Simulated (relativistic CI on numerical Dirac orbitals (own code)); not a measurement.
**Inner-shell lines of No XCI**

Calculated at this level of theory: Dirac-Coulomb-Breit CI, separate exchange-only KLI orbitals for each configuration, a model potential for QED, unscaled Slater integrals (own radial code, finite nucleus).

Configuration list (outside the closed core 2s2 2p6): 1s2 3s2, 1s 3s2 3p, 1s 3s2 4p, 1s 3s 3p 4p, 1s2 3s 3p, 1s 3s 3p2. Levels of other configurations are missing.

The table holds the strongest lines. The upper levels have an inner-shell vacancy. Auger decay, open to those above the ionisation limit, is not computed, and radiative decays to configurations outside the model are missing too. Absolute energies can be off by a few tenths of a per cent, so close lines can change order. LS names give the leading component, which can be well under half, for lower levels too. Brackets number the levels in order of energy.

```csv
E (eV),Upper,Lower,A (s⁻¹),gA (s⁻¹)
143545.4,1s 3s 3p2 5P_1 [8],1s2 3s 3p 3P°_1 [3],8.28e+15,2.48e+16
143582.4,1s 3s 3p2 5P_2 [12],1s2 3s 3p 3P°_2 [4],5.45e+15,2.72e+16
143582.7,1s 3s2 3p 3P°_1 [6],1s2 3s2 1S_0 [1],8.59e+15,2.58e+16
143585.4,1s 3s 3p2 3D_2 [15],1s2 3s 3p 1P°_1 [5],4.85e+15,2.42e+16
143593.9,1s 3s 3p2 3D_3 [13],1s2 3s 3p 3P°_2 [4],8.39e+15,5.87e+16
143606.3,1s 3s 3p2 1P_1 [17],1s2 3s 3p 1P°_1 [5],7.88e+15,2.36e+16
143616.1,1s 3s 3p2 3P_1 [14],1s2 3s 3p 3P°_2 [4],7.09e+15,2.13e+16
145438.0,1s 3s 3p2 3P_1 [14],1s2 3s 3p 3P°_0 [2],1.20e+16,3.61e+16
145439.5,1s 3s 3p2 3D_2 [15],1s2 3s 3p 3P°_1 [3],1.20e+16,5.98e+16
145460.3,1s 3s 3p2 1P_1 [17],1s2 3s 3p 3P°_1 [3],9.34e+15,2.80e+16
145467.6,1s 3s 3p2 5P_3 [20],1s2 3s 3p 3P°_2 [4],4.79e+15,3.35e+16
145489.2,1s 3s2 3p 1P°_1 [11],1s2 3s2 1S_0 [1],1.83e+16,5.50e+16
145506.6,1s 3s 3p2 1P_1 [23],1s2 3s 3p 1P°_1 [5],2.32e+16,6.95e+16
145508.1,1s 3s 3p2 1D_2 [18],1s2 3s 3p 3P°_1 [3],5.37e+15,2.68e+16
145518.0,1s 3s 3p2 3P_2 [21],1s2 3s 3p 3P°_2 [4],2.39e+16,1.19e+17
145537.1,1s 3s 3p2 3P_2 [24],1s2 3s 3p 1P°_1 [5],5.95e+15,2.98e+16
145539.6,1s 3s 3p2 3S_1 [22],1s2 3s 3p 3P°_2 [4],1.14e+16,3.43e+16
150826.1,1s 3s 3p 4p 3D_3 [44],1s2 3s 3p 3P°_2 [4],3.12e+15,2.18e+16
151592.9,1s 3s 3p 4p 5P_3 [54],1s2 3s 3p 3P°_2 [4],3.48e+15,2.44e+16
151598.5,1s 3s2 4p 1P°_1 [35],1s2 3s2 1S_0 [1],7.52e+15,2.26e+16
```

Run time: the run behind this took 0.39 s of wall time on one thread (processor not recorded).
